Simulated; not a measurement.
Consider the cleavage of the B–Si bond: `B[Si](F)(F)F` + acetic acid → `BOC(C)=O` + `F[SiH](F)F`.

Computed with an electronic-structure code on PBE0-D4/def2-TZVP structures; ΔE is electronic, products minus reactants. CBS: MP2 limit from def2 TZ/QZ plus the TZ coupled-cluster correction, frozen cores. Functionals use def2-TZVPP. Each species was taken in one conformer, which may not be the lowest.

CCSD(T)/CBS gives -32.8 kcal/mol.

(1) Another level gave -28.8 kcal/mol. Which?
A. BHLYP-D4/def2-TZVPP
B. BLYP/def2-TZVPP
C. revPBE/def2-TZVPP
D. SCS-MP2/def2-TZVPP

Largest T1 diagnostic among the species: 0.015.

## Answers

(1) C. revPBE -28.8, SCS-MP2/def2-TZVPP -34.4, BLYP -32.2, BHLYP-D4 -33.3 kcal/mol.

From BLYP to BHLYP (50 % exact exchange), in def2-TZVPP and without D4, ΔE moves by −1.3 kcal/mol. At CCSD(T), def2-SVP lies −2.8 kcal/mol from the extrapolated value and def2-TZVPP −0.3 kcal/mol. Leaving LDA and LC-ωPBE aside and taking each functional with its dispersion term where it has one, the values, not all of them listed here, spread over 4.2 kcal/mol, from B2PLYP to revPBE-D4. LDA lies −2.2 kcal/mol from PBE without D4.

CCSD(T)/CBS has its own doubt, a few kJ/mol and more with outer-core shells, so smaller differences from it don't rank the levels.

Wall times of runs on species here (5 to 10 atoms): revPBE-D4/def2-TZVPP single point (4 runs), 0.85 to 1.7 s each; PBE0-D4/def2-TZVP vibrational analysis (4 runs), 37 to 94 s each. They ran on 2 to 4 threads of Arm Neoverse V1 (where recorded). Some hosts were shared, so the times are rough. The program was a development build.
